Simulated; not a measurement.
Polarisability of the tin ion Sn2+, [Kr] 4d10 5s2, at imaginary frequency. Calculated with a radial shooting solver on a logarithmic mesh with Libxc functionals: scalar-relativistic Kohn-Sham, LDA (Slater exchange, Perdew-Wang correlation), spin-polarised, spherical densities, finite nucleus; Fermi nuclear charge, rms radius 4.6519 fm. Response by self-consistent Sternheimer equations with the Hartree and adiabatic LDA kernel, the relativistic mass of each level held fixed and spin-orbit coupling left out.

w (hartree)  alpha1(iw) (bohr^3)  alpha2(iw) (bohr^5)
0.00266                    14.37                52.74
0.0143                     14.35                52.72
0.0360                     14.26                52.60
0.0697                     13.98                52.21
0.118                      13.33                51.25
0.186                      12.09                49.21
0.280                      10.21                45.40
0.413                      7.955                39.16
0.605                      5.799                30.61
0.892                      4.048                21.14
1.35                       2.710                12.80
2.12                       1.668                6.816
3.59                      0.8558                3.105
6.94                      0.3167                1.067
17.5                     0.07084               0.1995

Static values: alpha1 = 14.37 bohr^3 (2.129 angstrom^3; uncoupled 27.32), alpha2 = 52.74 bohr^5, alpha3 = 377.5 bohr^7. C6 = 80.64, C8 = 1745, triple-dipole C9 = 781.8 atomic units. One-pole (London) frequency 4 C6 / (3 alpha1^2) = 0.521 hartree, against 0.975 for minus the highest occupied eigenvalue.

The calculation behind this took 1.2 s of wall time on one thread (processor not recorded).
